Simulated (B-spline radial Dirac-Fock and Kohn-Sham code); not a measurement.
Elastic scattering of 925 eV positrons by the free actinium atom

These are calculated numbers from an atomic code on a B-spline grid; the model is relativistic (Dirac) partial waves in the static field of the Dirac-Fock atom, without polarisation or absorption potentials.

```csv
θ (°),dσ/dΩ (a₀²/sr)
0,517
1,485
2,402
3,303
5,146
7,68.5
10,26.4
15,8.13
20,3.63
25,2.00
30,1.21
40,0.552
50,0.304
60,0.188
70,0.127
80,0.0917
90,0.0694
100,0.0548
110,0.0449
120,0.0380
130,0.0332
140,0.0297
150,0.0273
160,0.0258
170,0.0249
180,0.0246
```

Q: What integrated cross sections go with this distribution?

A: The total elastic cross section is 16.2 a₀², the first transport cross section 1.10 a₀² and the second, weighted with (3/2) sin²θ, 2.07 a₀². The mean deflection is ⟨1 − cos θ⟩ = 0.0678, and 1.6 % of the collisions scatter beyond 90°.
